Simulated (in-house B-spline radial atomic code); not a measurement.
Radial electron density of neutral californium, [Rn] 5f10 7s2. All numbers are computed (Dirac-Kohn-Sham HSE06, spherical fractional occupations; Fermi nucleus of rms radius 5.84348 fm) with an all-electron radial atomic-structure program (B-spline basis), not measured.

Caution: exact exchange at fractional occupations of open shells leaves self-interaction of up to several eV.

Columns: r (bohr), 4πr²n(r) (electrons per bohr), bar.

```
0.000259    5.265 #
0.000328    7.411 ##
0.000415    10.31 ##
0.000526    14.24 ###
0.000667     19.5 ####
0.000845     26.4 ######
 0.00107    35.32 ########
 0.00136    46.82 ###########
 0.00172    60.74 ##############
 0.00218    77.43 ##################
 0.00276    96.21 ######################
 0.00349    115.9 ##########################
 0.00443    134.8 ###############################
 0.00561    149.6 ##################################
 0.00711    157.4 ####################################
 0.00901    156.4 ####################################
  0.0114    148.2 ##################################
  0.0145      139 ################################
  0.0183    138.6 ################################
  0.0232    153.3 ###################################
  0.0294    177.6 #########################################
  0.0373    192.5 ############################################
  0.0472    182.7 ##########################################
  0.0599    160.8 #####################################
  0.0758    160.9 #####################################
  0.0961    184.5 ##########################################
   0.122    182.8 ##########################################
   0.154      142 ################################
   0.195      122 ############################
   0.248    139.5 ################################
   0.314    124.8 #############################
   0.398    75.12 #################
   0.504    50.23 ###########
   0.638    46.96 ###########
   0.809     36.6 ########
    1.03    23.68 #####
     1.3    15.56 ####
    1.65    9.143 ##
    2.09     4.36 #
    2.64    1.911 
    3.35   0.9871 
    4.24   0.5776 
    5.37   0.2664 
    6.81  0.08083 
    8.63  0.01448 
    10.9 0.001404 
    13.9 5.332e-05
```

On this grid the curve has 4 maxima, near 0.00711, 0.0373, 0.0961, 0.248 bohr.

The 5f7/2 radial function P(r) = rR(r), positive near the nucleus, with its small component Q(r) (sign convention: Q ≈ (P' + κP/r)/2c):

```json
{"r (bohr)": "0.0183", "P": "0.001455", "Q": "-0.0001228"}
{"r (bohr)": "0.0294", "P": "0.007348", "Q": "-0.000602"}
{"r (bohr)": "0.0472", "P": "0.03229", "Q": "-0.002542"}
{"r (bohr)": "0.0758", "P": "0.1156", "Q": "-0.008645"}
{"r (bohr)": "0.122", "P": "0.3051", "Q": "-0.02156"}
{"r (bohr)": "0.195", "P": "0.4938", "Q": "-0.03383"}
{"r (bohr)": "0.314", "P": "0.29", "Q": "-0.02621"}
{"r (bohr)": "0.504", "P": "-0.4423", "Q": "0.0006471"}
{"r (bohr)": "0.809", "P": "-0.9613", "Q": "0.01598"}
{"r (bohr)": "1.3", "P": "-0.7833", "Q": "0.01109"}
{"r (bohr)": "2.09", "P": "-0.3853", "Q": "0.003959"}
{"r (bohr)": "3.35", "P": "-0.1358", "Q": "0.0009639"}
{"r (bohr)": "5.37", "P": "-0.03394", "Q": "0.0001724"}
{"r (bohr)": "8.63", "P": "-0.004598", "Q": "1.78e-05"}
```

Timing: the calculation behind this needed 13 s (wall time) on one thread (processor not recorded).
